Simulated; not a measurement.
Consider the redistribution: `[AlH2][InH][Cl]` + `CO[SiH2][AlH2]` → `[AlH2][O][SiH2][AlH2]` + `[CH3][InH][Cl]`.

Gas-phase electronic energies from the program, PBE0-D4/def2-TZVP geometries. CCSD(T)/CBS adds triple-zeta CCSD(T) − MP2 to the extrapolated MP2 energy (def2 sets, frozen cores). Functionals use def2-TZVPP. def2 core potentials past Kr. For In outer-core shells are correlated without core-valence functions, which leaves a few kJ/mol of doubt a bond. One conformer a species, not always the lowest.

`[AlH2][InH][Cl]`:

Cartesian coordinates in Å:
```
Al 0.541 0.641 -1.149
In -0.203 -0.889 0.893
Cl -1.828 0.404 2.053
H 1.735 1.671 -0.972
H -0.251 0.569 -2.522
H 0.006 -2.396 1.696
```

`CO[SiH2][AlH2]`:

Z-matrix (Å, degrees):
```
C
O 1 1.409
H 1 1.092 2 108.4
H 1 1.097 2 111.4 3 -119.4
H 1 1.097 2 111.4 3 119.4
Si 2 1.654 1 121.6 3 -179.6
Al 6 2.459 2 108.9 1 179.9
H 6 1.500 2 109.6 1 -57.1
H 6 1.500 2 109.5 1 56.9
H 7 1.588 6 122.1 2 -0.1
H 7 1.591 6 118.8 2 180.0
```

`[AlH2][O][SiH2][AlH2]`:

```xyz
10

Al    0.873    2.116   -1.098
O     0.694    0.736   -0.156
Si    0.530   -0.609    0.757
Al   -1.636   -1.722    0.374
H     1.476    1.950   -2.549
H     0.421    3.499   -0.484
H     0.686   -0.248    2.202
H     1.660   -1.546    0.463
H    -2.015   -3.060    1.148
H    -2.688   -1.116   -0.657
```

`[CH3][InH][Cl]`:

Z-matrix (Å, degrees):
```
C
In 1 2.131
H 1 1.091 2 108.7
H 1 1.089 2 111.9 3 -121.5
H 1 1.091 2 108.6 3 117.5
Cl 2 2.357 1 111.0 3 -51.7
H 2 1.708 1 137.6 3 128.5
```

```
       level  ΔE (eV)
     r2SCAN0    -1.97
MP2/def2-SVP    -2.05
```

(1) What does CCSD(T)/CBS give? (An estimate is asked.)

Largest T1 diagnostic among the species: 0.014.

Answers

(1) The calculation gave: -2.03 eV. The listed levels differ from it by 0.06, -0.02 eV.

Leaving LDA and LC-ωPBE aside and taking each functional with its dispersion term where it has one, the values, not all of them listed here, spread over 0.26 eV, from B2PLYP to revPBE-D4. From BLYP to BHLYP (50 % exact exchange), in def2-TZVPP and without D4, ΔE moves by −0.10 eV. At CCSD(T), def2-SVP lies +0.17 eV from the extrapolated value and def2-TZVPP +0.01 eV.

CCSD(T)/CBS has its own doubt, a few kJ/mol and more with outer-core shells, so smaller differences from it don't rank the levels.

Wall-clock times of runs on species here (6 to 11 atoms): revPBE-D4/def2-TZVPP single point (4 runs), 2.1 to 3.3 s each; PBE-D4/def2-TZVPP single point (4 runs), 2.7 to 4 s each; CCSD(T)/def2-SVP single point (4 runs), 1.6 to 4.5 s each; PBE0-D4/def2-TZVPP single point (4 runs), 3.3 to 4.8 s each; PBE0-D4/def2-TZVP vibrational analysis (4 runs), 69 s to 3.5 min each; CCSD(T)/def2-TZVPP single point (4 runs), 32 s to 9.1 min each. They ran on 2 to 4 threads of various Arm Neoverse and Intel Xeon processors (where recorded). Some hosts were shared, and the program was a development build.
